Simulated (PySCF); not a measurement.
# Radial density of Ra+ (radium, charge +1)

MN15, [Rn] 6d1, 2D determinant (an excited configuration). Computed with PySCF 2.14 in aug-cc-pVDZ-X2C (9s8p6d1f, 70 functions), with the spin-free X2C one-electron Hamiltonian (Gaussian nucleus).

```csv
r (bohr),4πr²ρ (e/bohr),4πr²(ρα − ρβ)
0.0183,109.6,-0.0001
0.0308,144.7,0.0004
0.0519,164.9,0.0035
0.0872,135.7,0.0083
0.147,151.6,0.0009
0.247,99.17,0.0125
0.415,84.21,0.0019
0.698,34.09,0.0391
1.17,14.30,-0.0005
1.98,5.782,0.1493
3.32,0.9900,0.2960
5.59,0.1135,0.1090
9.40,0.001113,0.0011
15.8,6.240e-05,0.0001
```

Densities and radii are taken from the X2C orbitals without a picture-change correction, which distorts them close to the nucleus.

Spin-orbit coupling, absent here, splits the open shell strongly.
